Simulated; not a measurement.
**Er(NC)3 in a box, plane waves**

DFT PBE, scalar-relativistic, plane waves, PAW, molecule in a box. The geometry was relaxed with Gaussian bases (BP86; Er lcecp-1-SVP with ECP57, N def2-SVP, C def2-SVP).

```yaml
crystal:
  lattice:
    - [14.07, 0.0, 0.0]
    - [0.0, 14.85, 0.0]
    - [0.0, 0.0, 9.0]
  atoms:
    - { symbol: Er, position: [0.43995736, 0.50016835, 0.5], spin: 3.0 }
    - { symbol: "N", position: [0.59487846, 0.50016902, 0.5] }
    - { symbol: C, position: [0.6802118, 0.50016902, 0.5] }
    - { symbol: "N", position: [0.36249609, 0.6272862, 0.5] }
    - { symbol: C, position: [0.31982942, 0.69730505, 0.5] }
    - { symbol: "N", position: [0.36249751, 0.37304916, 0.5] }
    - { symbol: C, position: [0.31983156, 0.3030303, 0.5] }
basis:
  ecutwfc: 420
  ecutrho_ratio: 4
kpoints:
  mp_grid: { grid: [1, 1, 1] }
hamiltonian:
  xc: pbe
scf:
  occupations: { method: gaussian, width: 0.01 }
output:
  forces: true
  eigenvalues: true
  populations: true
  hubbard: { sites: [{ species: Er, l: f }] }
magnetization:
  spin_polarized: true
```

Command:
```sh
dft run input.yaml --threads 2 --pin off --max-ram 5120MiB --backend cpu --events-out ev --progress --plain --runs-dir out
```
It took 2.2 min on 2 threads of Arm Neoverse V1, with other jobs on the host, peak memory 1.3 GiB.

Question: How does the SCF go?

Answer: 
```
SCF iter   1: F=—  HF=-13995.505508 eV  |F-HF|=—  |Δ(HF+E_count)|=         —  Δρ=1.89e-2 (↑1.68e-2 ↓1.89e-2)
Mixer restart at iter 1: flushing history
preconditioner: auto → Resta (q_TF=auto, 1.486 Å⁻¹)  ε∞=1.5  [insulator: Δε(μ)=0.034 eV  Ē_g=7.491 eV  σ=0.010 eV  W_gap=0.98  n_s
spin=Collinear: Resta preconditioning applied to the charge; magnetization (m = ρ↑ − ρ↓) channel mixes plain (no charge-response k
SCF iter   2: F=—  HF=-13989.544370 eV  |F-HF|=—  |Δ(HF+E_count)|=    5.96e0  Δρ=8.12e-3 (↑8.12e-3 ↓7.19e-3)
...
SCF iter  20: F=—  HF=-13988.453241 eV  |F-HF|=—  |Δ(HF+E_count)|=   6.16e-7  Δρ=4.01e-6 (↑3.01e-6 ↓4.01e-6)
SCF iter  21: F=—  HF=-13988.453242 eV  |F-HF|=—  |Δ(HF+E_count)|=   2.08e-7  Δρ=2.18e-6 (↑1.76e-6 ↓2.18e-6)
SCF iter  22: F=—  HF=-13988.453242 eV  |F-HF|=—  |Δ(HF+E_count)|=   5.07e-7  Δρ=1.28e-6 (↑1.28e-6 ↓1.25e-6)
SCF iter  23: F=—  HF=-13988.453243 eV  |F-HF|=—  |Δ(HF+E_count)|=   3.93e-7  Δρ=1.44e-6 (↑5.92e-7 ↓1.44e-6)
SCF iter  24: F=-13988.453243 eV  HF=-13988.453243 eV  |F-HF|=6.71e-8  |Δ(HF+E_count)|=   1.97e-7  Δρ=2.27e-6 (↑6.88e-7 ↓2.27e-6)
```

Question: Which levels lie next to the highest filled one (eV, counted from it)?

Answer: Filled: -0.88, -0.80, -0.80, -0.67, -0.23, -0.13, -0.12, -0.11, -0.01, 0.00. Empty: 0.42, 0.42, 0.57, 3.41, 3.59, 4.27, 4.27, 4.46.

Question: How is the f shell of Er1 filled?

Answer: Natural occupations, full = 1; up: 1.00, 1.00, 1.00, 1.00, 1.00, 1.00, 1.00; down: 0.09, 0.11, 0.12, 1.00, 1.00, 1.00, 1.00; in all 11.29 e.

Question: What forces are left at this geometry, relaxed with Gaussian bases (eV/Å)?

Answer: 
```
Er  -0.02  0.00 -0.17
N    1.34  0.00  0.08
C   -1.25  0.00 -0.02
N   -0.66  1.15  0.08
C    0.63 -1.08 -0.02
N   -0.66 -1.15  0.08
C    0.63  1.08 -0.02
```

The open shells may stand above their lowest state.

The forces come from the other functional as well as from the basis.

No frequency check is given that shows the relaxed geometry to be a minimum. An lcecp potential fixes the number of 4f electrons, so in runs with it no electron can move into or out of that shell.
